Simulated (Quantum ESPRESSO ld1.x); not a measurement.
Input file for ld1.x (Quantum ESPRESSO 7.5):

```
 &input
    atom='Am',
    iswitch=1,
    rel=1,
    lsd=1,
    dft='SLA-VWN',
    config='[He] 2s2 2p3',
    verbosity='high',
    prefix='ld1',
    max_out_wfc=37,
    file_charge='ld1.rho',
 /
```

Command: `OMP_NUM_THREADS=1 ld1.x < ld1.in > ld1.out`

Output (excerpt):

```
     Program LD1 v.7.5 starts

     --------------------------- All-electron run ----------------------------

     scalar relativistic calculation

     atomic number is 95.00
     dft =SLA-VWN   lsd =1 sic =0 latt =0  beta=0.20 tr2=1.0E-14
     Exchange-correlation= SLA-VWN
                           (   1   2   0   0   0   0   0)
     mesh =2145 r(mesh) =  99.29777 a.u. xmin = -8.00 dx = 0.00800
     1 Ry =  13.60569312 eV, c = 137.03599908

     n l     nl                  e(Ry)          e(Ha)          e(eV)
     1 0     1S 1( 1.00)  -10039.509763134   -5019.754881567-136594.4889425
     2 0     2S 1( 1.00)   -2478.331045546   -1239.165522773 -33719.4116629
     2 1     2P 1( 3.00)   -2171.537906805   -1085.768953403 -29545.2783649
     1 0     1S 2( 1.00)  -10033.555788723   -5016.777894361-136513.4809938
     2 0     2S 2( 1.00)   -2468.732773198   -1234.366386599 -33588.8205148
     2 1     2P 2( 0.00)   -2160.813079394   -1080.406539697 -29399.3596544

     final scf error:  8.1E-15 reached in  12 iterations

     Etot =  -32684.379349 Ry,  -16342.189674 Ha, -444693.635331 eV
     Total magnetization:    3.00 Bohr mag.

     Ekin =   42801.433631 Ry,   21400.716816 Ha,  582343.171209 eV
     Encl =  -76457.905638 Ry,  -38228.952819 Ha,-1040262.800934 eV
     Eh   =    1237.599037 Ry,     618.799519 Ha,   16838.392708 eV
     Exc  =    -265.506379 Ry,    -132.753189 Ha,   -3612.398315 eV
```

Run on one thread of a shared host, so times are rough (Intel(R) Xeon(R) Processor @ 2.60GHz): 0.64 s of CPU time, 0.7 s wall, 12 iterations on 2145 mesh points.
